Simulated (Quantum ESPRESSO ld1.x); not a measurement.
The numbers below are computed, except where a source is named.
Cf LXX, configuration [Ar] 3d10 4s1 (the NIST ground configuration). Level of theory: scalar-relativistic Kohn-Sham, revPBE, spin-unpolarised, spherical densities, point nucleus (ld1.x of Quantum ESPRESSO 7.5).

Unscreened Slater integrals over Kohn-Sham orbitals (eV).

integral    value
F0(4s,4s)  94.320
F0(4s,3d)  117.18
G2(4s,3d)  12.009
F0(4s,3p)  115.13
G1(4s,3p)  12.332
F0(4s,3s)  115.93
G0(4s,3s)  9.4031
F0(3d,3d)  199.05
F2(3d,3d)  102.34
F4(3d,3d)  66.073
F0(3d,3p)  186.54
F2(3d,3p)  89.669
G1(3d,3p)  97.283
G3(3d,3p)  64.664
F0(3d,3s)  190.33
G2(3d,3s)  81.183
F0(3p,3p)  179.53
F2(3p,3p)  89.307
F0(3p,3s)  182.33
G1(3p,3s)  118.97
F0(3s,3s)  185.66

Time and hardware: the calculation behind this took 0.87 s on one thread of Intel Xeon at 2.6 GHz. The host was shared with other jobs.
